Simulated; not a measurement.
All-electron atom: the tantalum ion Ta4+ in [Xe] 4f14 5d1 (the NIST ground configuration).

All-electron calculation, Dirac Kohn-Sham, PBEsol, spin-unpolarised, spherical densities, finite nucleus; open shells fill j = l - 1/2 first; Fermi nuclear charge, rms radius 5.3507 fm. Program: a radial shooting solver on a logarithmic mesh with Libxc functionals.

Energy parts (Ry):
total: -31231.8819
kinetic: 35042.5023
electron-nucleus: -77678.4959
Hartree: 12026.9399
exchange-correlation: -622.8282

Orbitals (lengths in bohr, moments of r in powers of bohr; r(max) is where P^2 peaks; r(90%) holds 90 % of the orbital's charge):
| orbital | occ. | eigenvalue (Ry) | r(max) | <r> | r(90%) |
|---|---|---|---|---|---|
| 1s1/2 | 2 | -4944.362 | 0.01168 | 0.01867 | 0.0340 |
| 2s1/2 | 2 | -851.5857 | 0.06707 | 0.07837 | 0.122 |
| 2p1/2 | 2 | -814.2375 | 0.04993 | 0.06488 | 0.108 |
| 2p3/2 | 4 | -720.9377 | 0.05666 | 0.07272 | 0.118 |
| 3s1/2 | 2 | -197.4429 | 0.1890 | 0.2044 | 0.301 |
| 3p1/2 | 2 | -180.7964 | 0.1770 | 0.1943 | 0.292 |
| 3p3/2 | 4 | -160.7127 | 0.1909 | 0.2089 | 0.313 |
| 3d3/2 | 4 | -132.5181 | 0.1497 | 0.1830 | 0.285 |
| 3d5/2 | 6 | -128.1415 | 0.1535 | 0.1874 | 0.291 |
| 4s1/2 | 2 | -42.69513 | 0.4294 | 0.4588 | 0.660 |
| 4p1/2 | 2 | -35.82776 | 0.4295 | 0.4645 | 0.676 |
| 4p3/2 | 4 | -31.19795 | 0.4588 | 0.4977 | 0.724 |
| 4d3/2 | 4 | -19.89438 | 0.4564 | 0.5166 | 0.776 |
| 4d5/2 | 6 | -19.04383 | 0.4658 | 0.5281 | 0.793 |
| 4f5/2 | 6 | -4.98953 | 0.4384 | 0.6297 | 1.05 |
| 4f7/2 | 8 | -4.84315 | 0.4435 | 0.6399 | 1.07 |
| 5s1/2 | 2 | -8.42335 | 0.9875 | 1.092 | 1.57 |
| 5p1/2 | 2 | -6.40264 | 1.061 | 1.197 | 1.74 |
| 5p3/2 | 4 | -5.72783 | 1.143 | 1.291 | 1.87 |
| 5d3/2 | 1 | -3.05708 | 1.437 | 1.709 | 2.56 |
| 5d5/2 | 0 | -2.98708 | 1.471 | 1.747 | 2.61 |
| 6s1/2 | 0 | -2.68137 | 2.345 | 2.527 | 3.57 |
| 6p1/2 | 0 | -2.16576 | 2.664 | 2.866 | 4.06 |
| 6p3/2 | 0 | -2.04000 | 2.835 | 3.028 | 4.28 |

The highest occupied level is 5d3/2 at -41.594 eV. For comparison, the ionisation energy in NIST's Atomic Spectra Database is 48.27 eV (semi-empirical). In exact Kohn-Sham theory the highest level is minus the ionisation energy, but local and semilocal functionals leave it too shallow, through self-interaction and a potential that decays too fast; potentials with the right tail come closer. The electron density at the nucleus is 1.311e+06 e/bohr^3. The density falls to 0.001 e/bohr^3 at r = 3.05 bohr.

Run on one thread of a shared host, so times are rough (Arm Neoverse V2): 0.17 s of CPU time, 0.17 s wall, 15 iterations on 2228 mesh points.

Beside tabulated values, note that spin-unpolarised runs miss the spin-polarisation part of the exchange energy of open shells.
